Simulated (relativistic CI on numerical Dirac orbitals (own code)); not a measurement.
## Sensitivity of the levels of Pu to α

Computed by Dirac-Coulomb-Breit CI, KLI orbitals optimised for each configuration, valence Slater integrals scaled by 0.85, P86 correlation energy added to each configuration, derivatives by finite differences, QED left out (own radial code, finite nucleus).

Configuration list (outside the closed core [Rn] 7s2): 5f⁶, 5f⁵8s. The list is cut by size and lacks configurations that can hold low levels.

With x = (α/α₀)² − 1 an excitation energy changes as ω = ω₀ + qx; K = 2q/ω₀ is the relative enhancement. Terms are leading LS components, so labels can repeat.

Lowest level 5f⁶ ⁷F0.

```csv
Level,ω₀ (cm⁻¹),q (cm⁻¹),K
5f⁶ ⁷F1,1750.7,3194,3.65
5f⁶ ⁷F2,3672.0,5642,3.07
5f⁶ ⁷F3,5483.9,7297,2.66
5f⁶ ⁷F4,7136.6,8369,2.35
5f⁶ ⁷F5,8593.1,8890,2.07
5f⁶ ⁷F6,9713.8,8339,1.72
5f⁶ ⁷F0,10222.1,1617,0.316
5f⁶ ⁵D1,13907.9,4098,0.589
5f⁶ ⁵L6,16062.5,-403.8,-0.0503
5f⁶ ⁵D2,17576.6,5567,0.633
5f⁶ ⁵G2,18888.6,470.8,0.0498
5f⁶ ⁵L7,19186.5,2893,0.302
5f⁶ ⁵G3,19551.1,1405,0.144
5f⁶ ⁵H5,19746.0,2261,0.229
5f⁶ ⁵L6,20104.9,4316,0.429
5f⁶ ⁵H4,20149.3,2685,0.267
5f⁶ ⁵D3,21010.1,5511,0.525
5f⁶ ⁵L8,21235.2,4672,0.44
5f⁶ ⁵L10,22502.6,3907,0.347
5f⁶ ⁵L9,22584.3,5655,0.501
5f⁶ ⁵D0,23194.8,3576,0.308
5f⁶ ⁵F4,23332.0,1924,0.165
5f⁶ ⁵H7,23833.8,4600,0.386
```

Correlation outside the listed configurations is missing or only estimated: errors of thousands of cm⁻¹ between configurations and terms are usual at this charge. Rates and lifetimes follow the computed energies and can be off by large factors. The fine structure of a lone outer electron comes out too small, for d and f at times inverted, and misplaced configurations move strength between like terms.
